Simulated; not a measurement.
An input meant for the cluster Si₈Se₉ (charge 0, singlet).

```yaml
crystal:
  periodic: [false, false, false]
  atoms:
    - {symbol: Si, position_ang: [2.755242, 0.252963, 0.675260]}
    - {symbol: Si, position_ang: [2.177515, -2.120376, 0.416383]}
    - {symbol: Si, position_ang: [-2.275032, -3.341024, 2.202763]}
    - {symbol: Si, position_ang: [0.081479, 1.500596, 1.908171]}
    - {symbol: Si, position_ang: [-2.715726, -1.826390, -0.652482]}
    - {symbol: Si, position_ang: [0.268153, -1.841420, 1.731657]}
    - {symbol: Si, position_ang: [0.147000, -4.521708, -1.712802]}
    - {symbol: Si, position_ang: [-0.122446, -2.547824, -3.120416]}
    - {symbol: Se, position_ang: [1.561171, -0.049298, 2.908922]}
    - {symbol: Se, position_ang: [0.703579, 1.365262, -0.224967]}
    - {symbol: Se, position_ang: [-1.412379, -0.815822, -2.275180]}
    - {symbol: Se, position_ang: [-1.688417, -3.954577, -0.236770]}
    - {symbol: Se, position_ang: [-0.109545, -3.507767, 3.250812]}
    - {symbol: Se, position_ang: [-4.844424, -1.748926, -0.452040]}
    - {symbol: Se, position_ang: [-1.091674, 2.856962, 3.017379]}
    - {symbol: Se, position_ang: [-1.922469, -0.910349, 1.583158]}
    - {symbol: Se, position_ang: [1.961274, -2.728900, -1.823149]}
basis:
  gaussian: {orbitals: STO-3G, final_grid: {core_spheres: 8, valence_spheres: 7, degree: 23}}
hamiltonian: {xc: {name: CCSD(T)}}
scf: {omitted_lower_state_checks: [starts]}
```

```sh
$ dft run in.yaml --threads 2 --pin off --events-out ev --progress --plain --max-ram 32768MiB --backend cpu
```

Task: Predict how the program answers.

Result: The program refused the input. The method's name isn't one that the program takes here.
```
Error: YAML parse error: error: line 23 column 19: hamiltonian.xc: no functional is named "CCSD(T)"; the names, which are not case-sensitive, are SVWN5, SPW92, PBE, PBE0, PBEsol, revPBE, revPBE0, RPBE, rPW86-PBE, HSE06, wPBEh, LC-wPBE, HISS, HF, BLYP, B3LYP, B3LYP5, BHLYP, CAM-B3LYP, r2SCAN, r2SCANh, r2SCAN0, r2SCAN50, B97, wB97, wB97X, wB97X-V, B97M-V, wB97M-V, B2PLYP, B2GP-PLYP, PBE0-DH, PBE-QIDH
21 | basis:
22 |   gaussian: {orbitals: STO-3G, final_grid: {core_spheres: 8, valence_spheres: 7, de…
23 | hamiltonian: {xc: {name: CCSD(T)}}
24 | scf: {omitted_lower_state_checks: [starts]}
```

Time and hardware: the run behind this (17 atoms in its input) lasted 0.05 s of wall time on 2 threads of AMD EPYC 7R13. The host was shared with other jobs. The program was a development build.
